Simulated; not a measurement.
C₃H₉In⁺, that is InH2(iPr) with one electron fewer. The state is a doublet with charge 1. Geometry PBE0-D4/def2-SVP, that of the neutral singlet; atoms count from 1.

Cartesian coordinates in Å:
```
In -0.8944 -1.8095 0.1004
H -2.5230 -2.3919 -0.0981
H 0.3581 -2.9361 0.5549
C -0.3302 0.2952 -0.1761
C 0.8058 0.4227 -1.1845
C 0.0359 0.9200 1.1662
H -1.2225 0.8065 -0.5743
H 0.5340 0.0410 -2.1824
H 1.7090 -0.1215 -0.8598
H 1.1035 1.4804 -1.3169
H 0.3293 1.9801 1.0437
H -0.7984 0.9024 1.8868
H 0.8928 0.4109 1.6401
```

In the def2 sets In takes a core potential; there is no spin–orbit coupling.

Problem. Estimate the Mulliken populations from the PBE0/def2-TZVP orbitals of the program.

Solution. 
```tsv
atom	charge (e)	spin (α − β)
In1	0.56	0.14
H2	0.05	0.07
H3	0.04	0.08
C4	-0.15	0.51
C5	-0.41	0.01
C6	-0.42	0.01
H7	0.20	0.02
H8	0.18	0.00
H9	0.18	0.01
H10	0.21	0.07
H11	0.21	0.07
H12	0.18	0.00
H13	0.18	0.01
```
Mulliken values depend strongly on the basis.

Problem. Where does the spin sit?

Solution. Summed by element: In 0.14, H 0.34, C 0.52, of 1 unpaired in all. Largest on single atoms: C4 0.51, In1 0.14, H3 0.08.

Problem. And the Mayer bond orders between heavy atoms (over 0.3)?

Solution. In1–C4 0.52 (2.20 Å); C4–C5 1.06 (1.52 Å); C4–C6 1.06 (1.53 Å).
